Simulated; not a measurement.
C7H21N4Nb⁺, that is Nb(NMe)(NMe2)3 with one electron fewer. The state is a doublet with charge 1. Geometry PBE-D4/def2-SVP, that of the neutral singlet; atoms count from 1.

```xyz
33

Nb   -0.142   -0.127   -0.198
N    -1.060   -0.948   -1.476
C    -1.796   -1.605   -2.499
H    -2.881   -1.674   -2.251
H    -1.718   -1.069   -3.476
H    -1.433   -2.646   -2.669
N     1.225   -1.440    0.502
C     1.324   -2.860    0.235
C     2.320   -0.944    1.312
H     2.276   -3.120   -0.292
H     0.481   -3.196   -0.398
H     1.305   -3.461    1.177
H     2.241    0.154    1.475
H     2.351   -1.422    2.322
H     3.315   -1.123    0.833
N    -1.455    0.409    1.240
C    -2.902    0.386    1.187
C    -0.949    0.796    2.541
H    -3.336   -0.319    1.940
H    -3.249    0.070    0.185
H    -3.342    1.392    1.400
H     0.164    0.773    2.569
H    -1.260    1.832    2.828
H    -1.300    0.112    3.353
N     0.742    1.487   -1.030
C     0.853    1.824   -2.434
C     1.278    2.516   -0.163
H     0.322    2.779   -2.677
H     0.418    1.023   -3.062
H     1.918    1.962   -2.745
H     1.151    2.252    0.910
H     2.371    2.685   -0.329
H     0.768    3.501   -0.309
```

In the def2 sets Nb takes a core potential; there is no spin–orbit coupling. Single mean-field runs in def2-TZVP are fitted with def2-universal-jkfit.

Q: Estimate the Mulliken populations of the heavy atoms from the PBE0/def2-TZVP orbitals of the program.

A: 
```
atom  charge (e)  spin (α − β)  d electrons
 Nb1        1.23         -0.32         3.04
  N2       -0.56          0.01            –
  C3       -0.29          0.00            –
  N7       -0.33          0.38            –
  C8       -0.29         -0.02            –
  C9       -0.29         -0.02            –
 N16       -0.33          0.38            –
 C17       -0.29         -0.02            –
 C18       -0.29         -0.02            –
 N25       -0.33          0.38            –
 C26       -0.29         -0.02            –
 C27       -0.29         -0.02            –
```
Mulliken values depend strongly on the basis.

Q: Where does the spin sit?

A: Summed by element: Nb -0.32, N 1.17, C -0.12, H 0.28, of 1 unpaired in all. Largest on single atoms: N25 0.38, N16 0.38, N7 0.38.

Q: And the Mayer bond orders between heavy atoms (over 0.3)?

A: Nb1–N2 2.08 (1.77 Å); Nb1–N7 0.90 (2.02 Å); Nb1–N16 0.90 (2.02 Å); Nb1–N25 0.90 (2.02 Å); N2–C3 0.96 (1.42 Å); N7–C8 0.97 (1.45 Å); N7–C9 0.94 (1.45 Å); N16–C17 0.97 (1.45 Å); N16–C18 0.94 (1.45 Å); N25–C26 0.97 (1.45 Å); N25–C27 0.94 (1.45 Å).
